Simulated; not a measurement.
Er3+, configuration [Xe] 4f11. Calculated with a radial shooting solver on a logarithmic mesh with Libxc functionals: non-relativistic Kohn-Sham, Wu-Cohen GGA, spin-unpolarised, spherical densities, point nucleus; relativity is left out, which matters for an element this heavy.

Local quantities along the radius. ELF = 1/(1 + alpha^2) is the electron localisation function; alpha = (tau - tau_W)/tau_unif compares the Pauli kinetic energy density with that of the uniform gas.

r (bohr)	ELF	alpha
0.0009759	1.000	0.02228
0.001118	0.999	0.02286
0.001291	0.999	0.02360
0.001479	0.999	0.02442
0.001695	0.999	0.02541
0.001957	0.999	0.02666
0.002243	0.999	0.02809
0.00259	0.999	0.02994
0.002967	0.999	0.03209
0.003399	0.999	0.03474
0.003926	0.999	0.03828
0.004498	0.998	0.04254
0.005195	0.998	0.04838
0.005951	0.997	0.05564
0.006818	0.996	0.06528
0.007874	0.994	0.07929
0.009021	0.991	0.09783
0.01042	0.984	0.1261
0.01194	0.973	0.1654
0.01368	0.952	0.2240
0.01579	0.908	0.3191
0.01809	0.827	0.4567
0.0209	0.689	0.6721
0.02394	0.529	0.9442
0.02743	0.396	1.234
0.03168	0.329	1.428
0.03629	0.342	1.388
0.04191	0.430	1.152
0.04802	0.554	0.8976
0.05502	0.663	0.7130
0.06354	0.721	0.6216
0.07279	0.712	0.6361
0.0834	0.633	0.7609
0.09631	0.491	1.019
0.1103	0.380	1.277
0.1274	0.372	1.299
0.146	0.476	1.050
0.1673	0.620	0.7821
0.1932	0.714	0.6328
0.2213	0.705	0.6471
0.2556	0.552	0.9012
0.2928	0.325	1.441
0.3355	0.246	1.751
0.3875	0.387	1.258
0.4439	0.607	0.8053
0.5127	0.717	0.6279
0.5873	0.708	0.6419
0.6729	0.609	0.8015
0.7771	0.434	1.142
0.8903	0.312	1.485
1.028	0.317	1.466
1.178	0.440	1.127
1.35	0.586	0.8404
1.559	0.662	0.7142
1.786	0.645	0.7418
2.062	0.532	0.9387
2.363	0.341	1.390
2.707	0.148	2.399
3.126	0.038	5.048
3.582	0.007	12.20
4.137	0.001	38.57
4.739	0.000	144.4

On this mesh the ELF has minima near r = 0.032, 0.13, 0.34, 0.89 bohr, which separate the shells, and maxima near 0.064 (0.72), 0.19 (0.71), 0.51 (0.72), 1.6 (0.66).

Self-consistent cycle (total energy in hartree, residual of the potential): 1: -12483.95300, 1e+01; 2: -12496.12253, 5e+00; 3: -12498.92793, 1e+00; 4: -12498.78032, 1e+00; 5: -12499.10473, 4e-01; 6: -12499.12960, 2e-01; 7: -12499.13483, 5e-02; 8: -12499.13532, 9e-03; 9: -12499.13534, 8e-04; 10: -12499.13534, 9e-05; 11: -12499.13534, 4e-05; 12: -12499.13534, 2e-06; 13: -12499.13534, 4e-08; 14: -12499.13534, 6e-09.

The calculation behind this took 0.11 s of wall time on one thread of Arm Neoverse V2. The host was shared, so the time is rough.
